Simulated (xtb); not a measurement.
xtb input:

```bash
xtb mol.xyz --gfn 1 --sp --chrg 0 --uhf 0
```
mol.xyz:
```
2

Cs    -0.00000000    -0.00000000    -1.53295589
Ag     0.00000000     0.00000000     1.79388456
```

Problem. What final total energy does it print?

Solution. -4.07955 Eh (GFN1-xTB).
